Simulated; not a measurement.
Reactions of C₅H₁₁Cl, SMILES `CCCCCCl`.

Program: an electronic-structure code. Geometries: PBE0-D4/def2-TZVP. ΔE: electronic, gas phase. CCSD(T)/CBS is the MP2 limit (def2-TZVPP, def2-QZVPP) plus CCSD(T) − MP2 in def2-TZVPP, frozen cores. This one scheme is used for every species. DFT in def2-TZVPP. B3LYP here is the variant with VWN-RPA as its local correlation; programs differ in this. For Ga, Mg outer-core shells are correlated without core-valence functions, which leaves a few kJ/mol of doubt a bond. Scalar relativity is left out up to krypton. Each species was taken in one conformer, which may not be the lowest.

| reaction | CCSD(T)/CBS(def2) (kJ/mol) |
| --- | --- |
| `CCCCCCl` + `CC(C)S` → `CCSC(C)C` + `CCCCl` | 6 |
| `CCCCCCl` + H₂O → `OCCCCl` + `CC` | ? |
| `CCCCCCl` + `CCC` → `CCCCCCCC` + HCl | -14 |
| `CCCCCCl` + `[NH2][Mg][SH]` → `C[S][Mg][NH2]` + `CCCCCl` | ? |
| `CCCCCCl` + `CCCCS` → `CCCCSCCCC` + `CCl` | ? |
| `CCCCCCl` + H₂S → `CCCS` + `CCCl` | 11 |
| `CCCCCCl` + `BN[SiH3]` → `BN([SiH3])CC` + `CCCCl` | 27 |
| `CCCCCCl` + `[OH][Ga]([Cl])[Cl]` → `C[O][Ga]([Cl])[Cl]` + `CCCCCl` | 61 |
| `CCCCCCl` + H₂O → `CCCCCO` + HCl | 36 |
| `CCCCCCl` + NH₃ → `CCCCN` + `CCl` | 50 |

**Question.** Fill in the missing values. (Estimate.)

**Answer.** The calculation gave: `CCCCCCl` + H₂O → `OCCCCl` + `CC`: +52.5 kJ/mol; `CCCCCCl` + `[NH2][Mg][SH]` → `C[S][Mg][NH2]` + `CCCCCl`: +33.9 kJ/mol; `CCCCCCl` + `CCCCS` → `CCCCSCCCC` + `CCl`: +12.6 kJ/mol.

Largest T1 diagnostic: 0.013, for `C[O][Ga]([Cl])[Cl]`.

Wall-clock times of runs on species here (2 to 27 atoms): PBE0-D4/def2-TZVPP single point (26 runs), 0.2 to 12 s each on 2 to 6 threads, plus one NVIDIA H100 GPU for 5 of the runs; PBE0-D4/def2-TZVP vibrational analysis (18 runs), 0.8 s to 7.2 min each on 2 to 4 threads. They ran on various AMD EPYC, Arm Neoverse and Intel Xeon processors (where recorded). Some hosts and some GPUs were shared, so the times are rough. The program was a development build.
